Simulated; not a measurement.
Results of a calculation; reference values are marked as such.
Correlation energies from several functionals, in hartree. Species: C4+ [He]; Se4+ [Ar] 3d10 4s2; Li2+ 1s1. Level of theory: non-relativistic Kohn-Sham, LDA (Slater exchange, Perdew-Wang correlation), spin-polarised, spherical densities, point nucleus (a radial shooting solver on a logarithmic mesh with Libxc functionals). Every spin shell is full or empty, so the densities are truly spherical. Functionals are evaluated on that one density, not self-consistently.

| functional | C4+ | Se4+ | Li2+ |
|---|---|---|---|
| PW92 | -0.17249 | -2.8616 | -0.034012 |
| VWN5 | -0.17341 | -2.8749 | -0.033947 |
| PZ | -0.17189 | -2.8588 | -0.034136 |
| PBE | -0.046899 | -1.4938 | -0.0061751 |
| OP (B88) | -0.071538 | -1.4629 | 0 |
| TPSS | -0.047877 | -1.4979 | 0 |
| B95 | -0.063814 | -1.8309 | 0 |
| Tao-Mo | -0.032555 | -1.4299 | 0 |

Timing: 3 timed runs behind this took 0.1 to 0.26 s of wall time each, on one thread (processor not recorded).
